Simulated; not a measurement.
The radium ion Ra22.5+, configuration [Kr] 4d10 4f(5/2: 6, 7/2: 7.5) 5s2 5p4 (fractional occupations, a model configuration).

All-electron calculation, Dirac Kohn-Sham, PBE, spin-unpolarised, spherical densities, point nucleus; open shells fill j = l - 1/2 first. Program: a radial shooting solver on a logarithmic mesh with Libxc functionals.

Energy parts (eV):
part                       energy
total                  -676297.34
kinetic                 812381.76
electron-nucleus      -1695450.15
Hartree                 218216.09
exchange-correlation    -11445.04

Orbitals (lengths in bohr, moments of r in powers of bohr):
orbital  occ.  eigenvalue (eV)      <r>  <1/r>  small-component weight
1s1/2       2        -104581.8  0.01455  113.8                1.15e-01
2s1/2       2        -19651.56  0.06040  28.50                2.69e-02
2p1/2       2        -18939.04  0.04920  28.40                2.70e-02
2p3/2       4        -15861.33  0.05889  21.65                2.32e-02
3s1/2       2        -5279.437   0.1570  10.41                9.18e-03
3p1/2       2        -4957.396   0.1479  10.31                9.12e-03
3p3/2       4        -4255.388   0.1653  8.533                8.01e-03
3d3/2       4        -3739.834   0.1429  8.437                7.90e-03
3d5/2       6        -3594.124   0.1481  8.062                7.62e-03
4s1/2       2        -1689.419   0.3416  4.475                3.30e-03
4p1/2       2        -1546.224   0.3406  4.365                3.20e-03
4p3/2       4        -1364.685   0.3750  3.757                2.78e-03
4d3/2       4        -1134.682   0.3726  3.581                2.59e-03
4d5/2       6        -1100.535   0.3829  3.452                2.48e-03
4f5/2       6        -799.4591   0.3725  3.189                2.16e-03
4f7/2     7.5        -790.7016   0.3774  3.141                2.12e-03
5s1/2       2        -722.4434   0.6828  2.099                1.18e-03
5p1/2       2        -664.6012   0.7027  2.014                1.11e-03
5p3/2       2        -613.8972   0.7578  1.812                1.00e-03

The highest occupied level is 5p3/2 at -613.90 eV. Summed over all electrons, <r^2> = 8.973 bohr^2, which gives a Langevin (diamagnetic) susceptibility term of -7.11 x 10^-6 cm^3/mol. The density falls to 0.001 e/bohr^3 at r = 1.62 bohr.

Time and hardware: the run behind this needed 0.15 s of wall time on one thread (processor not recorded).
